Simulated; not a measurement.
A short molecular-dynamics run on `C/C=C/Br`.

```yaml
crystal:
  periodic: [false, false, false]
  atoms:
    - {symbol: C, position_ang: [-0.052338, 1.206634, -0.046932]}
    - {symbol: C, position_ang: [-0.421043, -0.229531, 0.100316]}
    - {symbol: C, position_ang: [0.444938, -1.218886, -0.035569]}
    - {symbol: Br, position_ang: [-0.021165, -3.033188, 0.150234]}
    - {symbol: H, position_ang: [-0.271321, 1.759194, 0.871825]}
    - {symbol: H, position_ang: [-0.633929, 1.676144, -0.846133]}
    - {symbol: H, position_ang: [1.007304, 1.330323, -0.276595]}
    - {symbol: H, position_ang: [-1.457314, -0.460728, 0.330767]}
    - {symbol: H, position_ang: [1.493367, -1.076161, -0.265013]}
basis:
  gaussian: {orbitals: def2-SVP}
hamiltonian: {xc: {name: PBE}, dispersion: d3bjatm}
md: {timestep: 2 fs, n_steps: 50, ensemble: nvt_langevin, temperature: 500, initial_velocities: maxwell_boltzmann, friction: 0.01, seed: 875}
```

```sh
$ dft run in.yaml --threads 4 --pin off --events-out ev --progress --plain --max-ram 10444MiB
```

```
step  time (fs)  potential energy (eV)  kinetic (eV)  T (K)  conserved (eV)
   0        0.0            -73212.7371        0.5170    444               –
   1        2.0            -73212.4309        0.3475    299               –
   2        4.0            -73212.6413        0.4197    361               –
   3        6.0            -73212.4163        0.2562    220               –
   4        8.0            -73212.4016        0.2363    203               –
   5       10.0            -73212.5588        0.3449    297               –
   6       12.0            -73212.3479        0.2234    192               –
   7       14.0            -73212.6231        0.4336    373               –
   8       16.0            -73212.4680        0.3290    283               –
   9       18.0            -73212.4017        0.2767    238               –
  10       20.0            -73212.5736        0.4655    400               –
  11       22.0            -73212.3439        0.3534    304               –
  12       24.0            -73212.4616        0.3763    323               –
  13       26.0            -73212.3532        0.3034    261               –
  14       28.0            -73212.2520        0.2745    236               –
  15       30.0            -73212.4534        0.4236    364               –
  16       32.0            -73212.4269        0.4350    374               –
  17       34.0            -73212.4701        0.4080    351               –
  18       36.0            -73212.5555        0.4945    425               –
  19       38.0            -73212.3551        0.3025    260               –
  20       40.0            -73212.4245        0.3938    339               –
  21       42.0            -73212.4425        0.4346    374               –
  22       44.0            -73212.3790        0.4108    353               –
  23       46.0            -73212.4684        0.4458    383               –
  24       48.0            -73212.3896        0.3851    331               –
  25       50.0            -73212.3871        0.3451    297               –
  26       52.0            -73212.5010        0.3966    341               –
  27       54.0            -73212.5112        0.3952    340               –
  28       56.0            -73212.5212        0.3988    343               –
  29       58.0            -73212.5002        0.4527    389               –
  30       60.0            -73212.3827        0.3959    340               –
  31       62.0            -73212.4272        0.4868    418               –
  32       64.0            -73212.4007        0.5264    452               –
  33       66.0            -73212.4560        0.5119    440               –
  34       68.0            -73212.4372        0.4727    406               –
  35       70.0            -73212.3707        0.4298    369               –
  36       72.0            -73212.4196        0.5122    440               –
  37       74.0            -73212.3824        0.5059    435               –
  38       76.0            -73212.3258        0.4812    414               –
  39       78.0            -73212.3869        0.5047    434               –
  40       80.0            -73212.3262        0.4639    399               –
  41       82.0            -73212.3387        0.4300    370               –
  42       84.0            -73212.4013        0.5040    433               –
  43       86.0            -73212.2798        0.4852    417               –
  44       88.0            -73212.4016        0.5648    485               –
  45       90.0            -73212.3785        0.5244    451               –
  46       92.0            -73212.3478        0.5198    447               –
  47       94.0            -73212.3825        0.5024    432               –
  48       96.0            -73212.2986        0.4078    351               –
  49       98.0            -73212.2066        0.3556    306               –
  50      100.0            -73212.2652        0.4122    354               –
```

Velocities are drawn at the set temperature; a run this short doesn't reach equilibrium.

Frames (Å, forces in eV/Å):

```xyz
9
time=0.0 fs
C    -0.052    1.207   -0.047   -0.069   -0.289    0.028
C    -0.421   -0.230    0.100   -0.316    0.831    0.027
C     0.445   -1.219   -0.036    0.254   -0.849   -0.014
Br   -0.021   -3.033    0.150   -0.052   -0.344    0.028
H    -0.271    1.759    0.872   -0.114    0.317    0.450
H    -0.634    1.676   -0.846   -0.292    0.276   -0.393
H     1.007    1.330   -0.277    0.536    0.094   -0.118
H    -1.457   -0.461    0.331   -0.581   -0.126    0.130
H     1.493   -1.076   -0.265    0.634    0.090   -0.138
9
time=4.0 fs
C    -0.030    1.222   -0.052   -1.106   -0.523   -0.073
C    -0.412   -0.252    0.069    0.264    1.524    0.784
C     0.474   -1.230   -0.024    0.717   -0.703   -0.174
Br   -0.035   -3.027    0.149   -0.038   -0.624    0.088
H    -0.179    1.793    0.896   -0.430   -0.164   -0.175
H    -0.692    1.634   -0.868    0.551    0.263    0.486
H     1.031    1.379   -0.268    0.397   -0.140   -0.498
H    -1.413   -0.540    0.409   -0.429    0.238   -0.269
H     1.551   -1.116   -0.199    0.072    0.129   -0.169
9
time=8.0 fs
C    -0.029    1.230   -0.054    1.308   -0.584    0.075
C    -0.397   -0.253    0.040   -0.562    0.245    1.854
C     0.509   -1.250   -0.021    0.992    0.581   -0.226
Br   -0.049   -3.020    0.148    0.018   -0.833    0.109
H    -0.152    1.810    0.910   -0.388   -0.437   -0.560
H    -0.688    1.607   -0.855    0.147    0.708   -0.006
H     1.102    1.392   -0.314   -1.689   -0.376    0.032
H    -1.451   -0.565    0.465    1.513    0.733   -1.189
H     1.640   -1.127   -0.152   -1.340   -0.037   -0.087
9
time=12.0 fs
C    -0.018    1.226   -0.057   -1.518   -1.441   -0.929
C    -0.389   -0.252    0.027    5.238    0.636   -0.250
C     0.556   -1.256   -0.025   -3.637    1.221    0.251
Br   -0.057   -3.017    0.145    0.090   -0.783    0.109
H    -0.142    1.744    0.877   -0.511    0.555    1.051
H    -0.646    1.687   -0.846   -0.130    0.281    0.174
H     0.985    1.393   -0.346    1.849    0.040   -0.577
H    -1.322   -0.481    0.374   -3.283   -0.846    0.622
H     1.596   -1.169   -0.131    1.902    0.337   -0.450
9
time=16.0 fs
C    -0.026    1.197   -0.062    1.466    1.500   -0.346
C    -0.337   -0.254    0.008   -1.884    0.436    1.007
C     0.572   -1.241   -0.031    0.661   -0.311   -0.220
Br   -0.063   -3.021    0.141    0.267   -0.327    0.053
H    -0.165    1.733    0.935    0.088   -0.484   -0.698
H    -0.605    1.796   -0.814   -0.310   -0.479    0.277
H     1.045    1.401   -0.425   -0.804   -0.346    0.653
H    -1.465   -0.458    0.314    2.033   -0.070   -0.808
H     1.710   -1.161   -0.177   -1.517    0.082    0.082
9
time=20.0 fs
C    -0.017    1.177   -0.063    1.725    1.802   -0.460
C    -0.298   -0.250    0.007   -1.549    0.474    0.147
C     0.593   -1.229   -0.041   -0.895   -1.355   -0.013
Br   -0.065   -3.030    0.138    0.420    0.115   -0.028
H    -0.161    1.681    0.919    0.208   -0.139    0.139
H    -0.622    1.828   -0.736   -0.262   -0.606   -0.187
H     1.050    1.333   -0.409   -0.517    0.167    0.456
H    -1.376   -0.438    0.182    0.168   -0.563    0.000
H     1.654   -1.155   -0.228    0.701    0.107   -0.054
9
time=24.0 fs
C     0.013    1.172   -0.069   -0.443    0.924    0.434
C    -0.271   -0.234    0.005   -0.910   -1.109   -0.439
C     0.605   -1.235   -0.061   -0.267   -1.039   -0.146
Br   -0.065   -3.041    0.135    0.478    0.359   -0.123
H    -0.122    1.594    0.924    0.108    0.420    0.876
H    -0.681    1.781   -0.665   -0.019   -0.067   -0.641
H     1.035    1.254   -0.335    1.652    0.922   -0.616
H    -1.319   -0.500    0.048   -0.769   -0.349    0.419
H     1.672   -1.154   -0.306    0.170   -0.061    0.235
9
time=28.0 fs
C     0.034    1.174   -0.070    1.758    1.456    1.121
C    -0.254   -0.232   -0.008   -2.923   -2.694   -0.644
C     0.609   -1.257   -0.085    0.959   -0.317   -0.539
Br   -0.066   -3.052    0.133    0.486    0.347   -0.177
H    -0.069    1.549    1.012    0.094    0.071   -0.993
H    -0.719    1.733   -0.681    0.696    0.018   -0.044
H     1.171    1.253   -0.328   -1.672    0.629    0.012
H    -1.393   -0.574   -0.026    1.932    0.751    0.530
H     1.718   -1.158   -0.389   -1.331   -0.260    0.735
9
time=32.0 fs
C     0.069    1.190   -0.062   -0.635   -0.941    0.612
C    -0.263   -0.263   -0.030    2.814   -0.204   -0.635
C     0.620   -1.285   -0.116   -2.162    0.118    0.254
Br   -0.064   -3.066    0.130    0.476    0.192   -0.227
H     0.001    1.515    0.994   -0.260    0.560   -0.023
H    -0.647    1.702   -0.718   -0.029    0.517   -0.011
H     1.091    1.328   -0.354    1.110    0.415   -0.534
H    -1.255   -0.551   -0.035   -2.833   -0.530    0.552
H     1.638   -1.176   -0.399    1.519   -0.126    0.011
9
time=36.0 fs
C     0.096    1.189   -0.050    0.377   -0.627   -1.703
C    -0.250   -0.293   -0.059   -1.361    0.789   -0.014
C     0.610   -1.311   -0.141    0.939   -0.305   -0.343
Br   -0.061   -3.081    0.129    0.393    0.000   -0.219
H     0.021    1.569    0.965   -0.156    0.488    0.590
H    -0.566    1.744   -0.755   -0.291   -0.005    0.466
H     1.105    1.439   -0.474   -0.115   -0.443    0.503
H    -1.370   -0.555    0.023    1.337    0.376    0.195
H     1.717   -1.204   -0.397   -1.124   -0.271    0.523
9
time=40.0 fs
C     0.116    1.174   -0.044    1.469    0.992   -0.931
C    -0.247   -0.313   -0.086   -0.727    1.294    0.652
C     0.610   -1.343   -0.164   -0.480    0.154    0.079
Br   -0.057   -3.095    0.125    0.291   -0.196   -0.194
H     0.029    1.675    1.008    0.217   -0.876   -1.378
H    -0.513    1.787   -0.741   -0.424   -0.341    0.426
H     1.156    1.450   -0.556   -1.330   -0.848    1.414
H    -1.347   -0.512    0.100    0.896   -0.012   -0.130
H     1.688   -1.235   -0.346    0.089   -0.167    0.061
9
time=44.0 fs
C     0.145    1.169   -0.046   -2.118   -1.429   -0.227
C    -0.247   -0.320   -0.104    2.171    1.421    0.561
C     0.601   -1.372   -0.194   -0.659    1.095    0.373
Br   -0.051   -3.110    0.120    0.210   -0.336   -0.168
H     0.058    1.678    0.918    0.099   -0.295    0.766
H    -0.503    1.780   -0.680   -0.650    0.090   -0.486
H     1.080    1.316   -0.462    2.927    0.430   -0.809
H    -1.243   -0.478    0.179   -2.158   -0.643    0.235
H     1.686   -1.224   -0.267    0.178   -0.334   -0.244
9
time=48.0 fs
C     0.161    1.159   -0.053    1.579   -0.699   -1.069
C    -0.233   -0.313   -0.111   -1.739    0.039    1.654
C     0.583   -1.391   -0.219    0.881    1.477    0.484
Br   -0.042   -3.126    0.115    0.072   -0.371   -0.154
H     0.127    1.629    0.949   -0.105   -0.406    0.347
H    -0.558    1.775   -0.653    0.580   -0.139   -0.187
H     1.284    1.230   -0.392   -1.761    0.339    0.186
H    -1.340   -0.513    0.238    1.655    0.193   -0.939
H     1.717   -1.246   -0.256   -1.162   -0.433   -0.320
9
time=52.0 fs
C     0.190    1.144   -0.060    0.973   -0.786    0.887
C    -0.237   -0.316   -0.106    1.566   -0.010    0.256
C     0.573   -1.400   -0.236   -0.841    1.191    0.580
Br   -0.033   -3.140    0.111   -0.108   -0.426   -0.158
H     0.188    1.525    1.032   -0.392   -0.388   -1.119
H    -0.546    1.735   -0.663    0.748    0.197    0.092
H     1.307    1.199   -0.320   -1.265    0.387   -0.335
H    -1.255   -0.523    0.139   -1.405   -0.169    0.127
H     1.648   -1.326   -0.319    0.724    0.004   -0.331
9
time=56.0 fs
C     0.230    1.117   -0.053   -2.189   -1.528   -0.321
C    -0.225   -0.326   -0.100   -0.665    0.502   -0.007
C     0.563   -1.390   -0.242    1.236   -0.650    0.155
Br   -0.028   -3.153    0.107   -0.256   -0.333   -0.166
H     0.194    1.384    0.988   -0.484    0.774    1.081
H    -0.431    1.728   -0.694    0.099    0.361    0.181
H     1.236    1.219   -0.298    2.457    0.268   -1.029
H    -1.315   -0.521    0.065    0.471    0.151    0.057
H     1.671   -1.425   -0.416   -0.670    0.455    0.049
9
time=60.0 fs
C     0.258    1.082   -0.043    2.010    0.604   -0.193
C    -0.216   -0.330   -0.090   -2.017    0.337   -0.521
C     0.561   -1.390   -0.237    0.698   -1.522   -0.042
Br   -0.023   -3.168    0.104   -0.332   -0.219   -0.153
H     0.154    1.336    1.057    0.106    0.540   -0.819
H    -0.290    1.780   -0.717   -0.296   -0.096    0.448
H     1.397    1.254   -0.372   -1.934   -0.659    0.821
H    -1.360   -0.519   -0.005    1.610    0.344    0.277
H     1.620   -1.480   -0.512    0.156    0.671    0.182
9
time=64.0 fs
C     0.307    1.050   -0.038   -1.986    1.027    0.652
C    -0.232   -0.331   -0.088    2.919   -0.229   -1.048
C     0.559   -1.413   -0.229   -0.607   -0.251    0.006
Br   -0.018   -3.191    0.099   -0.259   -0.124   -0.170
H     0.100    1.351    1.037    0.543    0.269   -0.637
H    -0.217    1.824   -0.669   -0.214   -0.571    0.237
H     1.328    1.178   -0.313    1.632   -0.196    0.039
H    -1.257   -0.470   -0.052   -2.734   -0.325    0.698
H     1.585   -1.445   -0.575    0.707    0.400    0.223
9
time=68.0 fs
C     0.326    1.033   -0.033    0.760   -0.095   -0.089
C    -0.231   -0.337   -0.095   -1.474   -1.201   -0.237
C     0.553   -1.441   -0.222    0.639    0.752   -0.686
Br   -0.015   -3.216    0.096   -0.069    0.043   -0.211
H     0.113    1.408    0.964    0.350    0.117    1.151
H    -0.207    1.814   -0.572   -0.252    0.211   -1.146
H     1.438    1.049   -0.227   -0.707    0.189    0.105
H    -1.385   -0.470    0.005    1.712    0.168    0.250
H     1.618   -1.354   -0.627   -0.960   -0.184    0.863
9
time=72.0 fs
C     0.343    1.023   -0.033    0.618    0.589    0.791
C    -0.241   -0.357   -0.118   -0.127   -0.618    0.873
C     0.552   -1.461   -0.219   -1.723    1.067    0.034
Br   -0.009   -3.236    0.092    0.085    0.125   -0.223
H     0.220    1.479    1.018    0.080   -0.823   -0.667
H    -0.239    1.803   -0.613    0.856   -0.563   -0.289
H     1.496    0.944   -0.161   -1.521    0.616   -0.361
H    -1.323   -0.476    0.123    0.291    0.014   -0.065
H     1.547   -1.280   -0.564    1.440   -0.408   -0.094
9
time=76.0 fs
C     0.376    1.020   -0.026   -2.664   -0.893    0.033
C    -0.248   -0.381   -0.138    0.386    0.975    1.700
C     0.537   -1.459   -0.217    1.080    0.099   -0.687
Br   -0.002   -3.255    0.088    0.135    0.314   -0.212
H     0.392    1.460    0.984   -0.774   -0.161    0.480
H    -0.155    1.720   -0.692    0.380    0.303   -0.229
H     1.396    0.897   -0.162    2.804    0.101   -1.266
H    -1.254   -0.519    0.240   -0.856    0.035   -0.138
H     1.604   -1.262   -0.521   -0.490   -0.772    0.318
9
time=80.0 fs
C     0.393    1.002   -0.025    2.126   -1.163   -1.923
C    -0.251   -0.386   -0.141   -1.179    0.539    2.428
C     0.537   -1.460   -0.225    0.466   -0.698   -0.300
Br    0.001   -3.274    0.088    0.072    0.473   -0.204
H     0.468    1.405    1.001   -0.603    0.137    0.050
H    -0.005    1.696   -0.804   -0.092    0.186    0.619
H     1.542    0.860   -0.324   -1.895    0.309    0.408
H    -1.298   -0.574    0.324    1.134    0.516   -1.065
H     1.608   -1.343   -0.468   -0.029   -0.299   -0.014
9
time=84.0 fs
C     0.435    0.962   -0.037    0.148    0.132   -1.284
C    -0.263   -0.387   -0.118    3.165   -0.110    0.226
C     0.534   -1.476   -0.244   -0.396   -0.294    0.181
Br    0.003   -3.290    0.089   -0.160    0.326   -0.185
H     0.461    1.379    1.002   -0.201    0.021   -0.463
H     0.116    1.708   -0.819   -0.669   -0.066    0.769
H     1.476    0.855   -0.414    0.200   -0.311    0.537
H    -1.220   -0.563    0.271   -2.179    0.031    0.410
H     1.615   -1.469   -0.432    0.092    0.270   -0.191
9
time=88.0 fs
C     0.477    0.922   -0.061   -0.652   -0.381   -0.873
C    -0.241   -0.405   -0.089   -0.633   -0.187    0.402
C     0.523   -1.497   -0.266    1.054   -1.033    0.453
Br    0.004   -3.302    0.088   -0.433    0.033   -0.185
H     0.451    1.354    0.929    0.199    0.358    0.937
H     0.156    1.704   -0.749   -1.030    0.380   -0.401
H     1.482    0.792   -0.440    1.112   -0.320    0.308
H    -1.349   -0.544    0.214    1.468    0.385   -0.505
H     1.648   -1.573   -0.401   -1.084    0.766   -0.137
9
time=92.0 fs
C     0.502    0.877   -0.097    1.462    1.361   -0.256
C    -0.222   -0.424   -0.056    0.421   -0.209   -0.846
C     0.527   -1.523   -0.282   -0.737   -0.635    1.037
Br    0.007   -3.312    0.086   -0.439   -0.155   -0.227
H     0.468    1.360    0.936    0.422   -0.488   -0.568
H     0.061    1.739   -0.724    0.325   -1.212    0.187
H     1.639    0.660   -0.448   -2.257    0.816    0.863
H    -1.313   -0.490    0.094    0.093    0.029    0.184
H     1.603   -1.554   -0.368    0.710    0.494   -0.375
9
time=96.0 fs
C     0.539    0.847   -0.135   -3.332    0.767    2.477
C    -0.197   -0.441   -0.040    0.065   -0.283   -1.352
C     0.525   -1.552   -0.282    0.646    0.001    1.069
Br    0.006   -3.320    0.084   -0.316   -0.319   -0.263
H     0.544    1.295    0.894    0.175   -0.112   -0.019
H    -0.004    1.631   -0.667    0.130    0.232   -0.943
H     1.514    0.631   -0.362    3.170   -0.023   -1.225
H    -1.294   -0.450   -0.019   -0.166   -0.106    0.485
H     1.634   -1.463   -0.355   -0.372   -0.157   -0.230
9
time=100.0 fs
C     0.553    0.830   -0.154    1.018   -0.857    0.084
C    -0.166   -0.467   -0.037   -2.302    0.544   -1.167
C     0.528   -1.578   -0.263    0.921   -0.140    0.856
Br    0.003   -3.326    0.080   -0.291   -0.615   -0.200
H     0.621    1.226    0.848   -0.008    0.744    1.079
H    -0.057    1.541   -0.730    0.490    0.369   -0.567
H     1.660    0.604   -0.415   -1.458    0.808   -0.313
H    -1.324   -0.431   -0.032    1.528   -0.250    0.484
H     1.617   -1.406   -0.338    0.102   -0.604   -0.255
```

Hardware: 4 threads of an Arm Neoverse V1 on a shared host. Wall time 42 s, peak host memory 0.14 GiB.
